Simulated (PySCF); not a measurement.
**How the method changes the constants of ThO**

State: singlet, about 0.4 electrons in the 5f shell (Mulliken). Set-up: Th ANO-RCC-VDZP, O ANO-RCC-VDZP; spin-free X2C with a Gaussian nucleus (PySCF 2.14). De refers to Th (6d2 7s2) + O in their high-spin ground configurations, without counterpoise correction. A positive dipole means Th(−)O(+). Levels whose curve was spin-contaminated or gave no clean fit are not listed.

```json
{"Level": "RHF", "Re (Å)": "1.858", "ωe (cm⁻¹)": "933", "De (eV)": "n/a", "μ (D)": "-3.43"}
{"Level": "RHF-MP2", "Re (Å)": "1.887", "ωe (cm⁻¹)": "866", "De (eV)": "n/a", "μ (D)": "n/a"}
{"Level": "RHF-SCS-MP2", "Re (Å)": "1.887", "ωe (cm⁻¹)": "867", "De (eV)": "n/a", "μ (D)": "n/a"}
{"Level": "RHF-CCSD", "Re (Å)": "1.875", "ωe (cm⁻¹)": "895", "De (eV)": "8.25", "μ (D)": "n/a"}
{"Level": "RHF-CCSD(T)", "Re (Å)": "1.885", "ωe (cm⁻¹)": "867", "De (eV)": "8.50", "μ (D)": "n/a"}
{"Level": "BLYP", "Re (Å)": "1.902", "ωe (cm⁻¹)": "846", "De (eV)": "8.95", "μ (D)": "-3.41"}
```

The bond length runs from 1.858 Å (RHF) to 1.902 Å (BLYP). De spans 8.25 eV (RHF-CCSD, coupled cluster) to 8.95 eV (BLYP, GGA).

Correlated steps freeze 35 core orbitals. Correlated levels converge slowly with the basis: in double zeta they bind strong bonds too weakly, by up to about 1 eV, and carry superposition errors of some tenths. Spin–orbit coupling is left out, which matters for elements this heavy, above all for dissociation energies. Where the molecule has an RHF reference, its open-shell atoms are computed with UHF.

The whole job (state search and all levels along the bond) took about 22 min on 2 threads of Arm Neoverse V2 (shared host), peak memory 2.6 GiB.
